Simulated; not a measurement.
Q: These are the eigenvalues of the occupied orbitals of an atom or ion with whole-number occupations (hartree). Method: non-relativistic Kohn-Sham, PBE, spin-unpolarised, spherical densities, point nucleus; computed with a radial shooting solver on a logarithmic mesh with Libxc functionals.

orbital  eigenvalue
1s        -3691.856
2s        -640.3669
2p        -619.5346
3s        -161.4763
3p        -151.2932
3d        -132.2725
4s        -40.87049
4p        -36.17488
4d        -27.42393
4f        -15.30973
5s         -9.12689
5p         -7.31602
5d         -4.15874
6s         -1.60724
6p         -1.09914
5f         -0.65081
7s         -0.32363

Which element is it, and in what charge state? The configuration may be excited.

A: Z = 92, uranium, charge +1: U+ in [Rn] 5f3 7s2. The list shows which subshells hold electrons but not how many an open one holds; the 1s level, -3691.9 hartree, gives Z - s = 85.9 by -(Z - s)^2/2, which with screening narrows Z to a few neighbours, and the depths of the outer levels then fix element, charge and occupations together.

Cost: the run behind this needed 0.16 s on one thread (processor not recorded).
